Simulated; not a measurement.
Mc, configuration [Rn] 5f14 6d10 7p3 7d2 (a chosen configuration; the ground configuration is not known).

Calculated with a radial shooting solver on a logarithmic mesh with Libxc functionals: scalar-relativistic Kohn-Sham, BLYP, spin-polarised, spherical densities, point nucleus; open shells are filled with parallel spins first (spin-orbit coupling, left out, can overturn this in heavy ions).

Energy parts (eV):
total: -1378476.04
kinetic: 1925065.77
electron-nucleus: -3766121.79
Hartree: 482268.24
exchange-correlation: -19688.27

Orbitals (lengths in bohr, moments of r in powers of bohr; <r^-3> diverges for s and p1/2; r(90%) holds 90 % of the orbital's charge):
orbital  occ.  eigenvalue (eV)       <r>  r(90%)  <r^-3>
1s up       1        -209226.4  0.009175  0.0177       -
1s down     1        -209226.3  0.009175  0.0177       -
2s up       1        -43238.11   0.03870  0.0615       -
2s down     1        -43238.08   0.03870  0.0615       -
2p up       3        -31420.04   0.04013  0.0662  133000
2p down     3        -31420.02   0.04013  0.0662  133000
3s up       1        -11665.63    0.1017   0.150       -
3s down     1        -11665.61    0.1017   0.150       -
3p up       3        -8534.843    0.1132   0.170   35440
3p down     3        -8534.820    0.1132   0.170   35440
3d up       5        -6819.344    0.1048   0.162    2962
3d down     5        -6819.322    0.1048   0.162    2962
4s up       1        -3389.951    0.2171   0.311       -
4s down     1        -3389.918    0.2171   0.311       -
4p up       3        -2382.351    0.2479   0.357   10410
4p down     3        -2382.318    0.2479   0.357   10410
4d up       5        -1730.666    0.2563   0.377   823.6
4d down     5        -1730.631    0.2563   0.377   823.6
4f up       7        -1139.507    0.2425   0.368   193.3
4f down     7        -1139.474    0.2425   0.368   193.3
5s up       1        -916.1546    0.4266   0.599       -
5s down     1        -916.0910    0.4266   0.599       -
5p up       3        -579.5159    0.5005   0.707    3040
5p down     3        -579.4581    0.5005   0.707    3040
5d up       5        -339.5954    0.5624   0.808   214.5
5d down     5        -339.5259    0.5624   0.808   214.5
5f up       7        -121.9018    0.6560   0.981   38.15
5f down     7        -121.8051    0.6558   0.980   38.17
6s up       1        -189.7177    0.8554    1.20       -
6s down     1        -189.5538    0.8554    1.20       -
6p up       3         -95.9136     1.075    1.52   656.2
6p down     3         -95.7392     1.074    1.52   656.7
6d up       5         -31.2970     1.445    2.12   30.69
6d down     5         -30.8494     1.432    2.09   31.25
7p up       3         -10.4347     2.801    4.06   78.25
7p down     0          -8.7179     2.796    4.07   80.41
7d up       2          -1.1602     5.640    8.79   1.456

The highest occupied level is 7d up at -1.160 eV. The configuration is held as typed, so some empty levels lie below it. Summed over all electrons, <r^2> = 149.5 bohr^2, which gives a Langevin (diamagnetic) susceptibility term of -118 x 10^-6 cm^3/mol.

Time and hardware: the run behind this took 0.57 s (wall time) on one thread of Arm Neoverse N1. The host was shared, so the time is rough.
